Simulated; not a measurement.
The same carbene extrusion along the group B, Al, In.

Program: an electronic-structure code. Geometries: PBE0-D4/def2-TZVP. ΔE: electronic, gas phase. CCSD(T)/CBS adds triple-zeta CCSD(T) − MP2 to the extrapolated MP2 energy (def2 sets, frozen cores). Small cases extrapolate CCSD(T) itself. DFT in def2-TZVPP. Triplets are unrestricted, without spin–orbit coupling. def2 core potentials past Kr. For In outer-core shells are correlated without core-valence functions, which leaves a few kJ/mol of doubt a bond. Each species was taken in one conformer, which may not be the lowest.

| reaction | CCSD(T)/CBS(def2) (kcal/mol) |
| --- | --- |
| `CB(O)O` → `[CH2]` (triplet) + `OBO` | ? |
| `[CH3][Al]([OH])[OH]` → `[CH2]` (triplet) + `[OH][AlH][OH]` | 115.2 |
| `[CH3][In]([OH])[OH]` → `[CH2]` (triplet) + `[OH][InH][OH]` | 111.9 |

Problem. Fill in the missing values. (Best estimate.)

Solution. Computed: `CB(O)O` → `[CH2]` (triplet) + `OBO`: +112.2 kcal/mol.

Largest T1 diagnostic: 0.017, for `[OH][InH][OH]`.

Extrapolated directly: `CB(O)O` → `[CH2]` (triplet) + `OBO`.

Wall times of runs on species here (3 to 9 atoms): PBE0-D4/def2-TZVPP single point (7 runs), 0.45 to 4.9 s each; PBE0-D4/def2-TZVP vibrational analysis (6 runs), 1.9 s to 3.3 min each. They ran on 2 to 4 threads of various AMD EPYC, Arm Neoverse and Intel Xeon processors (where recorded). Some hosts were shared, and the program was a development build.
